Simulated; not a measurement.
One change: `C[CH](O)[InH][SH]` becomes `CC(O)O`.

PBE0-D4/def2-TZVP geometries, multiplicity 1. Each molecule was computed in one conformer, which needn't be the lowest.

Elements past krypton have def2 core potentials.

```json
{"property": "HOMO–LUMO gap (PBE/def2-TZVPP) / eV", "`C[CH](O)[InH][SH]`": "3.41"}
{"property": "LUMO energy (PBE/def2-TZVPP) / eV", "`C[CH](O)[InH][SH]`": "-2.16"}
{"property": "HOMO energy (ωB97M-V/def2-TZVPP) / eV", "`C[CH](O)[InH][SH]`": "-8.86"}
{"property": "HOMO–LUMO gap (B3LYP/def2-TZVPP) / eV", "`C[CH](O)[InH][SH]`": "4.82"}
{"property": "LUMO energy (PBE0/def2-TZVPP) / eV", "`C[CH](O)[InH][SH]`": "-1.47"}
{"property": "HOMO energy (B3LYP/def2-TZVPP) / eV", "`C[CH](O)[InH][SH]`": "-6.55"}
```

Task: What does the change do to each property? (Best estimate.)

Result: the program gave:
```tsv
property	`CC(O)O`	shift
HOMO–LUMO gap (PBE/def2-TZVPP) / eV	6.64	3.23
LUMO energy (PBE/def2-TZVPP) / eV	0.23	2.39
HOMO energy (ωB97M-V/def2-TZVPP) / eV	-10.61	-1.75
HOMO–LUMO gap (B3LYP/def2-TZVPP) / eV	8.58	3.76
LUMO energy (PBE0/def2-TZVPP) / eV	1.09	2.56
HOMO energy (B3LYP/def2-TZVPP) / eV	-7.89	-1.34
```

With PBE0 the HOMO falls by 1.39 eV and the LUMO rises by 2.56 eV, so the gap widens by about 3.95 eV. PBE moves the HOMO by -0.85 eV and ωB97M-V by -1.75 eV.

B3LYP here is the variant with VWN-RPA as its local correlation; programs differ in this.

Positive LUMOs are unbound, so they and the gaps depend on the basis.

Wall times of runs on species here (10 to 12 atoms): PBE0-D4/def2-TZVPP single point (2 runs), 2.2 to 3.2 s each on 2 threads, plus one NVIDIA H100 GPU for one of the runs; PBE0-D4/def2-TZVP vibrational analysis, 2 min on 2 threads. They ran on AMD EPYC 7R13 or Arm Neoverse V1. The hosts and some GPUs were shared, so the times are rough. The program was a development build.
